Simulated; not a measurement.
Input (wB97X-V/def2-TZVP):

Input:
```yaml
crystal:
  periodic: [false, false, false]
  atoms:
    - {symbol: F, position_ang: [-0.00000000, -0.00000000, -1.19889826]}
    - {symbol: B, position_ang: [0.00000000, 0.00000000, 0.08714772]}
    - {symbol: O, position_ang: [0.00000000, 0.00000000, 1.29429322]}
basis:
  gaussian:
    orbitals: def2-TZVP
hamiltonian:
  xc: {name: wB97X-V}
relax: {f_tol: 0.003, max_steps: 100}
```

Output:

```
WARN dft: RAYON_NUM_THREADS=1 ignored (pool sized by the plan → 1); use --threads N
Functional definition: wB97X-V
integrals: 0.02 GiB planned
476 factors; their error is unknown
integrals: 0.06 GiB planned
111 factors; integrals over basis functions are off by at most 3.2e-5 eV
mean field: 0.26 GiB planned
mean field evaluation 1: about -5437.5477 eV, gradient 5.6e1 eV
mean field evaluation 2: about -5432.5509 eV, gradient 7.9e1 eV
mean field evaluation 4: about -5442.8406 eV, gradient 3.3e0 eV
mean field evaluation 8: about -5442.8712 eV, gradient 3.4e-2 eV
mean field evaluation 16: about -5442.8712 eV, gradient 5.2e-6 eV
mean field -5442.87117746 eV, -200.0218264612 hartree, gradient 5.2e-6 eV, S^2 0.000000; 0 other end points of the search recorded, 0 dependent functions left out
the calculation of the forces begins
reference -5442.87117586 eV, -200.0218264023 hartree; 11, 11 occupied and 82, 82 virtual orbitals, 476 factors
relax step   1: F+E_penalty+E_count = -5442.87117746 eV  Δ(F+E_penalty+E_count) = +0.000e0 eV  max|allowed force component| = 1.317e-1 eV/Å  Δτ_max = 0.0000 Å  (28 SCF iters, accepted)
these checks for a lower state are left out or cut short: starts, cluster_reference, orbital_swaps, neighbouring_geometries, increment
integrals: 0.02 GiB planned
476 factors; their error is unknown
integrals: 0.06 GiB planned
111 factors; integrals over basis functions are off by at most 3.2e-5 eV
mean field: 0.26 GiB planned
mean field -5442.87138685 eV, -200.0218341559 hartree, gradient 9.2e-6 eV, S^2 0.000000; 0 other end points of the search recorded, 0 dependent functions left out
the calculation of the forces begins
reference -5442.87138524 eV, -200.0218340970 hartree; 11, 11 occupied and 82, 82 virtual orbitals, 476 factors
relax step   2: F+E_penalty+E_count = -5442.87138685 eV  Δ(F+E_penalty+E_count) = -2.094e-4 eV  max|allowed force component| = 4.515e-2 eV/Å  Δτ_max = 0.0014 Å  (32 SCF iters, accepted)
these checks for a lower state are left out or cut short: starts, cluster_reference, orbital_swaps, neighbouring_geometries, increment
integrals: 0.02 GiB planned
476 factors; their error is unknown
integrals: 0.06 GiB planned
111 factors; integrals over basis functions are off by at most 3.2e-5 eV
mean field: 0.26 GiB planned
mean field -5442.87140639 eV, -200.0218348740 hartree, gradient 6.8e-5 eV, S^2 0.000000; 0 other end points of the search recorded, 0 dependent functions left out
the calculation of the forces begins
reference -5442.87140479 eV, -200.0218348152 hartree; 11, 11 occupied and 82, 82 virtual orbitals, 476 factors
relax step   3: F+E_penalty+E_count = -5442.87140639 eV  Δ(F+E_penalty+E_count) = -1.954e-5 eV  max|allowed force component| = 3.495e-3 eV/Å  Δτ_max = 0.0006 Å  (22 SCF iters, accepted)
these checks for a lower state are left out or cut short: starts, cluster_reference, orbital_swaps, neighbouring_geometries, increment
integrals: 0.02 GiB planned
476 factors; their error is unknown
integrals: 0.06 GiB planned
111 factors; integrals over basis functions are off by at most 3.2e-5 eV
mean field: 0.26 GiB planned
mean field evaluation 32: about -5442.8714 eV, gradient 1.2e-5 eV
mean field -5442.87140644 eV, -200.0218348757 hartree, gradient 1.2e-5 eV, S^2 0.000000; 0 other end points of the search recorded, 0 dependent functions left out
the calculation of the forces begins
reference -5442.87140483 eV, -200.0218348169 hartree; 11, 11 occupied and 82, 82 virtual orbitals, 476 factors
relax step   4: F+E_penalty+E_count = -5442.87140644 eV  Δ(F+E_penalty+E_count) = -4.725e-8 eV  max|allowed force component| = 1.564e-4 eV/Å  Δτ_max = 0.0000 Å  (20 SCF iters, accepted)
integrals: 0.02 GiB planned
476 factors; their error is unknown
integrals: 0.06 GiB planned
111 factors; integrals over basis functions are off by at most 3.2e-5 eV
mean field: 0.26 GiB planned
mean field -5442.87140644 eV, -200.0218348757 hartree, gradient 1.3e-5 eV, S^2 0.000000; 1 other end points of the search recorded, 0 dependent functions left out
the calculation of the forces begins
reference -5442.87140483 eV, -200.0218348169 hartree; 11, 11 occupied and 82, 82 virtual orbitals, 476 factors
Total energy: -5442.87140483 eV, -200.0218348169 hartree
Atom 0 at    -0.000000    -0.000000    -1.200896 Å, force     0.000000    -0.000000    -0.000025 eV/Å
Atom 1 at     0.000000    -0.000000     0.087533 Å, force     0.000000     0.000000     0.000156 eV/Å
Atom 2 at    -0.000000     0.000000     1.295906 Å, force     0.000000     0.000000    -0.000131 eV/Å
Dipole moment:     0.000000     0.000000    -0.454449 e Å
```
